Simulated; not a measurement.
All-electron atom: At4+ in [Hg] 6p1.

Calculated with a radial shooting solver on a logarithmic mesh with Libxc functionals: scalar-relativistic Kohn-Sham, LDA (Slater exchange, Perdew-Wang correlation), spin-unpolarised, spherical densities, finite nucleus; Fermi nuclear charge, rms radius 5.5391 fm.

Energy parts (hartree):
| part | energy |
|---|---|
| total | -22844.5042 |
| kinetic | 26072.7298 |
| electron-nucleus | -57107.8195 |
| Hartree | 8588.3846 |
| exchange-correlation | -397.7991 |

Orbitals (lengths in bohr, moments of r in powers of bohr; r(max) is where P^2 peaks; r(90%) holds 90 % of the orbital's charge):
1s: occ. 2; eigenvalue (hartree) -3521.565; <r> 0.01530; r(max) 0.009311; <r^2> 0.0003257; r(90%) 0.0281
2s: occ. 2; eigenvalue (hartree) -639.8318; <r> 0.06435; r(max) 0.05437; <r^2> 0.004916; r(90%) 0.100
2p: occ. 6; eigenvalue (hartree) -544.8917; <r> 0.05884; r(max) 0.04556; <r^2> 0.004238; r(90%) 0.0961
3s: occ. 2; eigenvalue (hartree) -157.2907; <r> 0.1661; r(max) 0.1534; <r^2> 0.03156; r(90%) 0.244
3p: occ. 6; eigenvalue (hartree) -130.3425; <r> 0.1686; r(max) 0.1542; <r^2> 0.03297; r(90%) 0.252
3d: occ. 10; eigenvalue (hartree) -104.0003; <r> 0.1529; r(max) 0.1257; <r^2> 0.02732; r(90%) 0.237
4s: occ. 2; eigenvalue (hartree) -38.21022; <r> 0.3636; r(max) 0.3436; <r^2> 0.1491; r(90%) 0.521
4p: occ. 6; eigenvalue (hartree) -29.37765; <r> 0.3887; r(max) 0.3637; <r^2> 0.1716; r(90%) 0.562
4d: occ. 10; eigenvalue (hartree) -19.51948; <r> 0.4066; r(max) 0.3685; <r^2> 0.1905; r(90%) 0.604
4f: occ. 14; eigenvalue (hartree) -8.72649; <r> 0.4176; r(max) 0.3270; <r^2> 0.2070; r(90%) 0.657
5s: occ. 2; eigenvalue (hartree) -8.41007; <r> 0.7876; r(max) 0.7352; <r^2> 0.6941; r(90%) 1.12
5p: occ. 6; eigenvalue (hartree) -5.84729; <r> 0.8931; r(max) 0.8185; <r^2> 0.8972; r(90%) 1.28
5d: occ. 10; eigenvalue (hartree) -2.99610; <r> 1.109; r(max) 0.9630; <r^2> 1.406; r(90%) 1.64
6s: occ. 2; eigenvalue (hartree) -2.14407; <r> 1.809; r(max) 1.658; <r^2> 3.640; r(90%) 2.56
6p: occ. 1; eigenvalue (hartree) -1.56145; <r> 2.165; r(max) 1.974; <r^2> 5.219; r(90%) 3.08

The highest occupied level is 6p at -42.489 eV. For comparison, the ionisation energy in NIST's Atomic Spectra Database is 50.390 eV (semi-empirical). In exact Kohn-Sham theory the highest level is minus the ionisation energy, but local and semilocal functionals leave it too shallow, through self-interaction and a potential that decays too fast; potentials with the right tail come closer. The electron density at the nucleus is 3.791e+06 e/bohr^3 (large components only). Summed over all electrons, <r^2> = 40.03 bohr^2, which gives a Langevin (diamagnetic) susceptibility term of -31.7 x 10^-6 cm^3/mol. The density falls to 0.001 e/bohr^3 at r = 3.47 bohr.

Beside tabulated values, note that spin-unpolarised runs miss the spin-polarisation part of the exchange energy of open shells, and scalar-relativistic runs lack spin-orbit coupling.

The calculation behind this took 0.14 s of wall time on one thread (processor not recorded).
